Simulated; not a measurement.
`C[SiH](O)[O][GeH2][OH]` + `CS[SiH](O)F` → `CO[SiH](F)SC` + `O[SiH2][O][GeH2][OH]`  (substitution at a C–Si bond)

Gas-phase electronic energies from the program, PBE0-D4/def2-TZVP geometries. CCSD(T)/CBS is the MP2 limit (def2-TZVPP, def2-QZVPP) plus CCSD(T) − MP2 in def2-TZVPP, frozen cores. DFT in def2-TZVPP. For Ge outer-core shells are correlated without core-valence functions, which leaves a few kJ/mol of doubt a bond. Scalar relativity is left out up to krypton. One conformer a species, not always the lowest.

```
             level  ΔE (kJ/mol)
               PBE        110.8
CCSD(T)/def2-TZVPP        111.8
     HF/def2-QZVPP         89.0
    MP2/def2-QZVPP        118.3
```

Problem. What does CCSD(T)/CBS give? (Estimate.)

Solution. The program gave: +114.1 kJ/mol. The listed levels differ from it by -3.3, -2.3, -25.1, 4.2 kJ/mol.

Largest T1 diagnostic among the species: 0.012.

In def2-TZVPP, CCSD(T) changes the Hartree–Fock value by +21.4 kJ/mol (the triples alone add +2.4 kJ/mol) and MP2 changes it by +27.0 kJ/mol. The D4 term adds +5.7 kJ/mol with B3LYP and +2.9 kJ/mol with PBE0; it sums over pairs of atoms, weighted by their polarisabilities, and B3LYP, whose exchange is more repulsive, gets the larger term.

B3LYP here is the variant with VWN-RPA as its local correlation; programs differ in this.

CCSD(T)/CBS has its own doubt, a few kJ/mol and more with outer-core shells, so smaller differences from it don't rank the levels.

Wall times of runs on species here (10 to 14 atoms): PBE0-D4/def2-TZVPP single point (4 runs), 1.9 to 6 s each on 2 to 4 threads, plus one NVIDIA H100 GPU for 2 of the runs; PBE0-D4/def2-TZVP relaxation (4 runs), 14 to 62 s each on 2 to 4 threads, plus one NVIDIA H100 GPU for 3 of the runs. They ran on AMD EPYC 7R13 or Arm Neoverse V1. The hosts and some GPUs were shared with other jobs. The program was a development build.
